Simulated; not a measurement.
Consider the isomerisation: `CB(C)CO` → `BC(C)(C)O`.

Gas-phase electronic energies from the program, PBE0-D4/def2-TZVP geometries. CCSD(T)/CBS adds triple-zeta CCSD(T) − MP2 to the extrapolated MP2 energy (def2 sets, frozen cores). Functionals use def2-TZVPP. One conformer a species, not always the lowest. Close contacts that the SMILES don't draw, and that count in the energies: O···B 1.66 Å in `BC(C)(C)O`.

`CB(C)CO`:

Cartesian coordinates in Å:
```
C 0.711 0.008 -1.352
B 0.040 -0.191 0.051
C 0.280 -1.490 0.892
C -0.875 0.930 0.650
O -1.162 2.076 -0.132
H 1.422 0.846 -1.303
H 1.261 -0.858 -1.722
H -0.030 0.300 -2.106
H -0.169 -1.489 1.887
H 1.351 -1.698 0.991
H -0.125 -2.347 0.339
H -0.435 1.225 1.621
H -1.837 0.474 0.926
H -0.434 2.215 -0.742
```

`BC(C)(C)O`:

```xyz
14

B    -0.072    0.996    1.235
C     0.053   -0.035    0.077
C     0.655    0.329   -1.247
C    -0.074   -1.507    0.322
O    -1.336    0.587    0.233
H    -0.298    0.621    2.348
H     0.268    2.129    1.033
H     0.660    1.410   -1.406
H     0.143   -0.161   -2.083
H     1.697    0.001   -1.262
H     0.927   -1.928    0.453
H    -0.639   -1.704    1.233
H    -0.553   -2.025   -0.516
H    -1.430    1.287   -0.423
```

Task: Is it downhill or uphill in electronic energy at CCSD(T)/CBS, and by how much? (Best estimate.)

Result: the program gave: Uphill: ΔE = +64.0 kJ/mol.

Task: What do these levels give: ωB97M-V, B2PLYP, r2SCAN, SCS-MP2/def2-TZVPP, CCSD/def2-TZVPP, SCS-MP2/def2-QZVPP? (Estimate.)

Result: Computed: ωB97M-V 65.7, B2PLYP 68.5, r2SCAN 67.5, SCS-MP2/def2-TZVPP 58.0, CCSD/def2-TZVPP 66.4, SCS-MP2/def2-QZVPP 60.5 kJ/mol.

Largest T1 diagnostic among the species: 0.011.

The D4 term adds −3.3 kJ/mol with B3LYP and −1.5 kJ/mol with PBE0; it sums over pairs of atoms, weighted by their polarisabilities, and B3LYP, whose exchange is more repulsive, gets the larger term. In def2-TZVPP, CCSD(T) changes the Hartree–Fock value by −29.2 kJ/mol (the triples alone add −6.0 kJ/mol) and MP2 changes it by −33.2 kJ/mol. From PBE to PBE0 (25 % exact exchange), in def2-TZVPP and without D4, ΔE moves by +4.2 kJ/mol.

B3LYP here is the variant with VWN-RPA as its local correlation; programs differ in this.

Wall-clock times of runs on species here (14 atoms): PBE0-D4/def2-TZVPP single point (2 runs), 1.2 to 4.8 s each; B97M-V/def2-TZVPP single point, 3.1 s; wB97M-V/def2-TZVPP single point (2 runs), 4.3 to 20 s each; PBE0-D4/def2-TZVP relaxation (2 runs), 11 s to 1.7 min each; PBE0-D4/def2-TZVP vibrational analysis, 76 s; CCSD(T)/def2-TZVPP single point (2 runs), 64 s to 6.5 min each. They ran on 4 threads of AMD EPYC 9R45 or Arm Neoverse N1. The hosts were shared, and the program was a development build.
